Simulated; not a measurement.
Results of a calculation; reference values are marked as such.
Bh V, configuration [Rn] 5f14 6d3.

Code: a radial shooting solver on a logarithmic mesh with Libxc functionals. Model: Dirac Kohn-Sham, PBE, spin-unpolarised, spherical densities, point nucleus; open shells fill j = l - 1/2 first.

Energy parts (eV):
total: -1139670.20
kinetic: 1575064.66
electron-nucleus: -3105277.53
Hartree: 407989.50
exchange-correlation: -17446.83

Orbitals (lengths in bohr, moments of r in powers of bohr; <r^-3> diverges for s and p1/2):
orbital  occ.  eigenvalue (eV)   <1/r>       <r^4>      <r>  <r^-3>  small-component weight
1s1/2       2        -170207.7   169.7   8.184e-08  0.01063       -                1.85e-01
2s1/2       2        -33859.82   44.62  0.00001016  0.04373       -                4.51e-02
2p1/2       2        -32758.53   44.30   5.511e-06  0.03450       -                4.52e-02
2p3/2       4        -24337.98   27.21  0.00001446  0.04706   62070                3.52e-02
3s1/2       2        -8972.970   15.74   0.0003646   0.1153       -                1.58e-02
3p1/2       2        -8482.356   15.57   0.0003008   0.1074       -                1.57e-02
3p3/2       4        -6466.731   11.02   0.0006036   0.1297   16500                1.27e-02
3d3/2       4        -5757.849   10.92   0.0003670   0.1109    2979                1.26e-02
3d5/2       6        -5395.706   10.19   0.0004403   0.1171    2062                1.20e-02
4s1/2       2        -2518.733   6.704    0.006942   0.2480       -                6.04e-03
4p1/2       2        -2290.376   6.564    0.006828   0.2445       -                5.93e-03
4p3/2       4        -1726.878   5.014     0.01250   0.2860    4725                4.79e-03
4d3/2       4        -1387.062   4.845     0.01208   0.2781   826.9                4.56e-03
4d5/2       6        -1292.238   4.584     0.01404   0.2894   553.3                4.32e-03
4f5/2       6        -845.0461   4.362     0.01204   0.2696   148.0                3.97e-03
4f7/2       8        -817.7143   4.264     0.01292   0.2749   135.2                3.86e-03
5s1/2       2        -648.3500   3.070      0.1055   0.4960       -                2.21e-03
5p1/2       2        -550.9111   2.946      0.1187   0.5077       -                2.09e-03
5p3/2       4        -396.0702   2.345      0.2192   0.5920    1289                1.64e-03
5d3/2       4        -258.6222   2.134      0.3089   0.6346   199.4                1.40e-03
5d5/2       6        -236.3009   2.026      0.3650   0.6614   130.5                1.31e-03
6s1/2       2        -138.4140   1.317       2.133    1.050       -                5.95e-04
6p1/2       2        -106.4457   1.195       3.057    1.139       -                5.02e-04
5f5/2       6         -78.8472   1.598       1.107   0.8188   23.13                8.58e-04
6p3/2       4         -78.0702  0.9451       6.489    1.375   221.4                3.45e-04
5f7/2       8         -74.7498   1.555       1.238   0.8401   20.62                8.21e-04
6d3/2       3         -43.0916  0.7140       19.84    1.780   21.50                1.98e-04
6d5/2       0         -40.7415  0.6761       23.96    1.869   13.63                1.79e-04

The highest occupied level is 6d3/2 at -43.092 eV. The density falls to 0.001 e/bohr^3 at r = 3.38 bohr.

Cost: the run behind this took 0.25 s of wall time on one thread (processor not recorded).
